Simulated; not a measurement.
Consider the ligand exchange at the Si–C bond: `[SiH3]C1[SiH2][SiH2]1` + `O[SiH](Cl)Cl` → `[SiH3]O[SiH](Cl)Cl` + `C1[SiH2][SiH2]1`.

Isolated molecules relaxed with PBE0-D4/def2-TZVP; ΔE leaves out vibrations. CBS: MP2 limit from def2 TZ/QZ plus the TZ coupled-cluster correction, frozen cores. This one scheme is used for every species. DFT in def2-TZVPP. One conformer a species, not always the lowest. Close contacts that the SMILES don't draw, and that count in the energies: H···Si 1.62 Å in `[SiH3]C1[SiH2][SiH2]1`.

`[SiH3]C1[SiH2][SiH2]1`:

Z-matrix (Å, degrees):
```
Si
C 1 1.825
Si 1 2.506 2 51.0
H 1 1.477 2 118.6 3 103.5
H 1 1.618 2 95.7 3 -9.9
H 1 1.481 2 117.9 3 -113.3
Si 2 1.856 1 117.6 3 -114.0
H 2 1.091 1 113.4 3 110.3
H 3 1.530 1 81.1 2 102.7
H 7 1.490 2 111.3 1 143.7
H 7 1.489 2 111.4 1 -96.3
H 7 1.487 2 109.3 1 24.3
```

`O[SiH](Cl)Cl`:

```xyz
6

O     0.953    0.862    0.381
Si   -0.083   -0.352    0.097
Cl   -0.033   -0.924   -1.862
Cl   -2.002    0.199    0.524
H     0.850    1.689   -0.093
H     0.314   -1.475    0.953
```

`[SiH3]O[SiH](Cl)Cl`:

```xyz
9

Si    1.252   -0.913   -0.382
O    -0.262   -0.263   -0.442
Si   -1.300    0.784    0.199
Cl   -1.708    0.269    2.129
Cl   -0.498    2.659    0.189
H     1.328   -1.945   -1.442
H     1.477   -1.526    0.949
H     2.257    0.149   -0.626
H    -2.547    0.787   -0.574
```

`C1[SiH2][SiH2]1`:

Z-matrix (Å, degrees):
```
C
Si 1 1.897
Si 1 1.897 2 72.6
H 1 1.088 2 117.1 3 112.0
H 1 1.088 2 117.1 3 -112.1
H 2 1.482 1 116.2 3 -111.6
H 2 1.482 1 116.2 3 111.6
H 3 1.482 1 116.2 2 111.6
H 3 1.482 1 116.2 2 -111.6
```

Task: Is it downhill or uphill in electronic energy at CCSD(T)/CBS, and by how much? (Best estimate.)

Result: Computed: Downhill: ΔE = -113.9 kJ/mol.

Task: What do these levels give: B97M-V, ωB97X-V, ωB97M-V, MP2/def2-SVP, CCSD/def2-SVP, MP2/CBS(def2)? (Best estimate.)

Result: the program gave: B97M-V -113.4, ωB97X-V -124.1, ωB97M-V -104.2, MP2/def2-SVP -116.6, CCSD/def2-SVP -116.3, MP2/CBS(def2) -115.8 kJ/mol.

Largest T1 diagnostic among the species: 0.015.

The D4 term adds +8.0 kJ/mol with B3LYP and +3.8 kJ/mol with PBE0; it sums over pairs of atoms, weighted by their polarisabilities, and B3LYP, whose exchange is more repulsive, gets the larger term. From BLYP to BHLYP (50 % exact exchange), in def2-TZVPP and without D4, ΔE moves by −15.9 kJ/mol. Leaving LDA and LC-ωPBE aside and taking each functional with its dispersion term where it has one, the values, not all of them listed here, spread over 36.3 kJ/mol, from BHLYP-D4 to revPBE-D4. LDA lies +9.9 kJ/mol from PBE without D4.

B3LYP here is the variant with VWN-RPA as its local correlation; programs differ in this.

Wall-clock times of runs on species here (6 to 12 atoms): revPBE-D4/def2-TZVPP single point (4 runs), 1.6 to 2.9 s each; CCSD(T)/def2-SVP single point (4 runs), 1.9 to 3.6 s each; PBE0-D4/def2-TZVPP single point (4 runs), 2.7 to 8.5 s each; B97M-V/def2-TZVPP single point (4 runs), 5 to 14 s each; PBE0-D4/def2-TZVP relaxation (4 runs), 18 to 54 s each; PBE0-D4/def2-TZVP vibrational analysis (3 runs), 73 s to 2.2 min each. They ran on 2 to 4 threads of AMD EPYC 7B13 or Arm Neoverse V2 (where recorded). Some hosts were shared with other jobs. The program was a development build.
